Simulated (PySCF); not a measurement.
Static response to an electric field

Compound: C₆H₅FO.
SMILES with atom numbers: `[OH:1][c:2]1[cH:3][cH:4][cH:5][cH:6][c:7]1[F:8]` (hydrogens: H9 on O1; H10 on C3; H11 on C4; H12 on C5; H13 on C6)

Geometry (GFN2-xTB, Å), atoms numbered from 1 in this order:
```xyz
13
C6H5FO angstrom
O      2.4279    0.3663   -0.3899
C      1.1086    0.1284   -0.1993
C      0.5342   -1.0437   -0.6794
C     -0.8127   -1.2893   -0.4864
C     -1.6110   -0.3784    0.1854
C     -1.0595    0.7948    0.6718
C      0.2838    1.0286    0.4723
F      0.8521    2.1760    0.9396
H      2.6623    1.2178    0.0045
H      1.1642   -1.7459   -1.2008
H     -1.2428   -2.2033   -0.8662
H     -2.6609   -0.5771    0.3316
H     -1.6507    1.5264    1.1990
```

Level: CAM-B3LYP/def2-SVPD (PySCF), static field, nuclei fixed, core orbitals frozen in the response. The polarisability tensor in these axes (au):

```
x   87.13  6.58 -6.93
y    6.58 74.82 14.80
z   -6.93 14.80 53.20
```

Question: What are the eigenvalues, a third of the trace, and Δα (Δα² = ½Σ(αi − αj)² over the three pairs)?

Answer: Principal values 43.74, 81.41 and 90.00 au; mean 71.71 au = 10.63 Å³ = 11.82 × 10⁻⁴⁰ C²·m²/J; Δα = 42.62 au (59 % of the mean).

Question: What is the dipole moment, and where does it point?

Answer: (-0.92, -0.26, 0.09) D, 0.96 D in size, pointing from the negative to the positive side. Measured along this direction, the outermost atoms are H9 at the negative end and H12 at the positive end.

Question: Orientational against electronic polarisability at 500 K (dilute gas, rigid molecules)?

Answer: In Gaussian units μ²/3kT = 4.44 Å³ against 10.63 Å³, a ratio of 0.42; the Debye molar polarisation (4π/3)N_A(α + μ²/3kT) is 38.0 cm³/mol, leaving out the vibrational part.

Question: What depolarisation ratio follows for Rayleigh scattering of linearly polarised light, taking the static tensor?

Answer: ρ = 3Δα²/(45ᾱ² + 4Δα²) = 5449.3/(231430 + 7265.7) = 0.0228.

Question: Find the Langevin capture rate constant for O2+ (31.990 u) meeting this molecule (112.032 u), k = 2.342 × 10⁻⁹ cm³/s × √(α in Å³ / reduced mass in u).

Answer: The reduced mass is 24.88 u, so k = 1.53 × 10⁻⁹ cm³/s. The formula leaves out the permanent dipole, which adds to the capture rate.

One conformer (not necessarily the lowest) at the GFN2-xTB geometry, without solvent, vibrations or thermal averaging.

Cost: the TDDFT CAM-B3LYP/def2-SVPD run behind this (13 atoms in its input) took 32 s (wall time) on one thread (processor not recorded).
